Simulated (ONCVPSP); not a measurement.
## Pseudopotential generation for ytterbium (Yb): ONCV, PBE, scalar-relativistic.

The input file (ONCVPSP 4.0.1):

```
# ATOM AND REFERENCE CONFIGURATION
# atsym  z   nc   nv     iexc    psfile
  Yb 70.00   10    3        4      upf
#
#   n    l    f
    1    0    2.00
    2    0    2.00
    2    1    6.00
    3    0    2.00
    3    1    6.00
    3    2   10.00
    4    0    2.00
    4    1    6.00
    4    2   10.00
    4    3   14.00
    5    0    2.00
    5    1    6.00
    6    0    2.00
#
# PSEUDOPOTENTIAL AND OPTIMIZATION
# lmax
    2
#
#   l,   rc,      ep,       ncon, nbas, qcut
    0    1.95    0.00    5    9    6.50
    1    1.75    0.00    5   10    9.80
    2    1.75    0.40    4    7    4.80
#
# LOCAL POTENTIAL
# lloc, lpopt,  rc(5),   dvloc0
    2    5    1.75    0.00
#
# VANDERBILT-KLEINMAN-BYLANDER PROJECTORs
# l, nproj, debl
    0    2    3.20
    1    2    1.00
    2    0    3.50
#
# MODEL CORE CHARGE
# icmod, fcfact, rcfact
    3    2.75    1.25
#
# LOG DERIVATIVE ANALYSIS
# epsh1, epsh2, depsh
   -4.00    5.00    0.02
#
# OUTPUT GRID
# rlmax, drl
    6.00    0.01
#
# TEST CONFIGURATIONS
# ncnf
    4
# nvcnf
#   n    l    f
    3
    5    0    2.00
    5    1    6.00
    6    0    1.00
#
    3
    5    0    2.00
    5    1    6.00
    6    0    0.00
#
    3
    5    0    2.00
    5    1    6.00
    6    0    1.50
#
    4
    5    0    2.00
    5    1    6.00
    6    0    1.00
    5    2    1.00
#
```

Command:

```bash
oncvpsp.x < Yb.dat > Yb.out
```

The program printed (shortened: citation, most of the input echo, consistency checks and plot data are left out):

```
ONCVPSP  (Optimized Norm-Conservinng Vanderbilt PSeudopotential)
scalar-relativistic version 4.0.1

sratom123: lschfb convergence ERROR n,l,iter=   4   3   2
```

The run stopped because the all-electron bound-state solver failed for one shell.

The run took about 0.03 s on one core of a shared server CPU.
